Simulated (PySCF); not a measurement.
The vertical singlet excitations below were computed for one of the candidates. Computed with TDDFT CAM-B3LYP/def2-SVPD, vertical, gas phase, core orbitals frozen in the response in PySCF. Geometries: GFN2-xTB, one conformer each.

| state | E (eV) | λ (nm) | f |
| --- | --- | --- | --- |
| S1 | 6.49 | 191.1 | 0.028 |
| S2 | 6.66 | 186.2 | 0.045 |
| S3 | 7.24 | 171.3 | 0.025 |
| S4 | 7.49 | 165.5 | 0.0054 |
| S5 | 7.77 | 159.6 | 0.013 |
| S6 | 7.93 | 156.3 | 0.016 |
| S7 | 7.97 | 155.5 | 0.0091 |
| S8 | 8.09 | 153.3 | 0.0041 |

Question: Which structure fits? All have the formula C3H12N2OSi.
A. `COCC[SiH](N)N`
B. `CN[Si@@H](O)N(C)C`
C. `CCO[Si@H](N)NC`
D. `CO[Si@H](N)N(C)C`

Answer: A. Its S1, at 6.49 eV, is the highest among the candidates; the nearest of the others has S1 at 5.99 eV. S1 is HOMO→LUMO (66%), HOMO→LUMO+1 (9%). Löwdin shares by element: HOMO nitrogen 67%, silicon 10%, hydrogen 6% or more (atoms not listed hold the other 17%); LUMO silicon 32%, hydrogen 26% or more (atoms not listed hold the other 42%). At the same level the other candidates give, for their lowest levels:
- `CO[Si@H](N)N(C)C`: 5.99 eV (f 0.014); 6.40 eV (f 0.021); 6.59 eV (f 0.044); 6.62 eV (f 0.032); 7.24 eV (f 0.007); T1 5.87 eV; HOMO -7.55, LUMO 1.16 eV
- `CCO[Si@H](N)NC`: 5.97 eV (f 0.003); 6.67 eV (f 0.031); 6.85 eV (f 0.013); 7.05 eV (f 0.026); 7.50 eV (f 0.017); T1 5.75 eV; HOMO -8.01, LUMO 1.10 eV
- `CN[Si@@H](O)N(C)C`: 5.96 eV (f 0.012); 6.22 eV (f 0.001); 6.37 eV (f 0.018); 6.76 eV (f 0.036); 6.89 eV (f 0.013); T1 5.83 eV; HOMO -7.66, LUMO 1.13 eV
Triplets come from the Tamm–Dancoff approximation.

Timing: 4 timed runs behind this (TDDFT CAM-B3LYP/def2-SVPD; inputs of 19 atoms) took 86 to 95 s of wall time each, on one thread of Arm Neoverse V2 or Intel Xeon at 2.7 GHz. The hosts were shared with other jobs, which can slow a run.
